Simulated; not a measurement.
Reaction (formal exchange of groups at a Ge–N bond): `[CH3][GeH2]/[N]=C\O` + `CSC` → `C[S][GeH2][CH3]` + `C/N=C/O`

Gas-phase electronic energies from the program, PBE0-D4/def2-TZVP geometries. CBS: MP2 limit from def2 TZ/QZ plus the TZ coupled-cluster correction, frozen cores. Double bonds are as drawn, so ΔE can hold a change between cis and trans. DFT in def2-TZVPP. B3LYP here is the variant with VWN-RPA as its local correlation; programs differ in this. For Ge outer-core shells are correlated without core-valence functions, which leaves a few kJ/mol of doubt a bond. Scalar relativity is left out up to krypton. Each species was taken in one conformer, which may not be the lowest.

`[CH3][GeH2]/[N]=C\O`:

Z-matrix (Å, degrees):
```
C
Ge 1 1.941
H 1 1.091 2 110.7
H 1 1.090 2 109.2 3 120.2
H 1 1.090 2 110.0 3 -120.5
N 2 1.849 1 107.1 3 -175.5
H 2 1.560 1 110.1 3 62.3
H 2 1.537 1 112.5 3 -58.2
C 6 1.254 2 125.7 1 -125.6
O 9 1.349 6 129.9 2 -0.8
H 9 1.093 6 121.4 2 179.2
H 10 0.968 9 109.0 6 0.5
```

`CSC`:

```xyz
9

C    -1.323    0.259    0.242
S     0.044    0.958   -0.689
C     1.324   -0.227   -0.266
H    -1.559   -0.750   -0.099
H    -2.190    0.898    0.071
H    -1.105    0.244    1.312
H     1.060   -1.231   -0.602
H     2.235    0.086   -0.778
H     1.514   -0.237    0.810
```

`C[S][GeH2][CH3]`:

Z-matrix (Å, degrees):
```
C
S 1 1.814
H 1 1.090 2 106.8
H 1 1.091 2 111.2 3 118.4
H 1 1.090 2 111.7 3 -118.5
Ge 2 2.219 1 99.5 3 -177.0
C 6 1.952 2 111.2 1 -65.5
H 6 1.537 2 105.3 1 173.7
H 6 1.544 2 108.5 1 55.7
H 7 1.092 6 110.0 2 -179.0
H 7 1.091 6 110.5 2 61.2
H 7 1.090 6 109.8 2 -58.9
```

`C/N=C/O`:

Cartesian coordinates in Å:
```
C -0.479 1.207 -0.234
N 0.427 0.221 0.292
C 0.189 -0.987 0.060
O 0.972 -1.979 0.504
H 0.064 1.896 -0.886
H -1.315 0.777 -0.804
H -0.892 1.802 0.585
H -0.657 -1.376 -0.515
H 1.691 -1.561 0.998
```

```
             level  ΔE (kJ/mol)
         r2SCAN-D4        -29.0
           ωB97X-V        -29.0
           ωB97M-V        -28.9
            B2PLYP        -27.7
              PBE0        -32.8
             B3LYP        -30.5
    MP2/def2-TZVPP        -25.6
SCS-MP2/def2-QZVPP        -25.2
```

Task: What does CCSD(T)/CBS give? (Estimate.)

Result: Computed: -26.8 kJ/mol. The listed levels differ from it by -2.2, -2.2, -2.1, -0.9, -6.0, -3.7, 1.2, 1.6 kJ/mol.

Largest T1 diagnostic among the species: 0.013.

In def2-TZVPP, CCSD(T) changes the Hartree–Fock value by +4.6 kJ/mol (the triples alone add +1.3 kJ/mol) and MP2 changes it by +6.2 kJ/mol.

CCSD(T)/CBS has its own doubt, a few kJ/mol and more with outer-core shells, so smaller differences from it don't rank the levels.

Wall times of runs on species here (9 to 12 atoms): PBE0-D4/def2-TZVPP single point (4 runs), 1.2 to 3.9 s each; B97M-V/def2-TZVPP single point (3 runs), 3 to 5.5 s each; wB97X-V/def2-TZVPP single point (4 runs), 3.2 to 9.5 s each; PBE0-D4/def2-TZVP relaxation (4 runs), 11 to 45 s each; MP2/def2-QZVPP single point (4 runs), 10 to 45 s each; PBE0-D4/def2-TZVP vibrational analysis (3 runs), 50 to 74 s each. They ran on 2 to 4 threads of various AMD EPYC, Arm Neoverse and Intel Xeon processors (where recorded). Some hosts were shared, so the times are rough. The program was a development build.
